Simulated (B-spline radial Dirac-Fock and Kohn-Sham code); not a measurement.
# What relativity does to the binding energies of Rn⁴¹⁺

System: the Rn⁴¹⁺ ion, 1s2 2s2 2p6 3s2 3p6 3d10 4s2 4p6 4d9.

Both columns are ΔSCF binding energies of the configuration average from a radial finite-basis atomic code: non-relativistic Hartree-Fock with a point nucleus, and Dirac-Fock with a finite nucleus and the Coulomb interaction alone, averaged over the two j levels with weights 2j+1.

```csv
shell,Hartree-Fock (eV),Dirac-Fock (eV),shift (eV),shift (%)
1s,89622.4,100800.5,+11178.14,+12.47
2s,16914.6,19964.3,+3049.71,+18.03
2p,16358.9,17405.3,+1046.40,+6.40
3s,5504.9,6302.0,+797.10,+14.48
3p,5242.5,5552.9,+310.41,+5.92
4s,2450.5,2708.7,+258.18,+10.54
4p,2328.2,2433.4,+105.22,+4.52
4d,2108.9,2113.5,+4.59,+0.22
```

Relativity binds 1s, 2s, 2p, 3s, 3p, 4s, 4p, 4d more strongly, among those listed most of all 2s in relative terms.

Values without a named source are computed, but for edge energies of neutral atoms, which are taken from tables.
